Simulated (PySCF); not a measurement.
## Radial density of Ac²⁺ (actinium, charge +2)

BHandHLYP, [Rn] 7p1, 2P determinant (an excited configuration). Computed with PySCF 2.14 in ANO-RCC-VTZP, with scalar relativity by spin-free X2C-1e.

```tsv
r (bohr)	4πr²ρ (e/bohr)	4πr²(ρα − ρβ)
0.0186	111.1	0.0026
0.0314	150.4	0.0039
0.0527	164.8	0.0005
0.0887	140.1	0.0037
0.149	149.5	0.0026
0.251	104.2	0.0114
0.422	79.48	0.0004
0.710	34.65	0.0247
1.19	13.52	0.0462
2.01	5.248	0.0226
3.38	0.5934	0.2099
5.68	0.1858	0.1852
9.56	0.005721	0.0057
```

Densities and radii are taken from the X2C orbitals without a picture-change correction, which distorts them close to the nucleus.

Spin-orbit coupling, absent here, splits the open shell strongly.
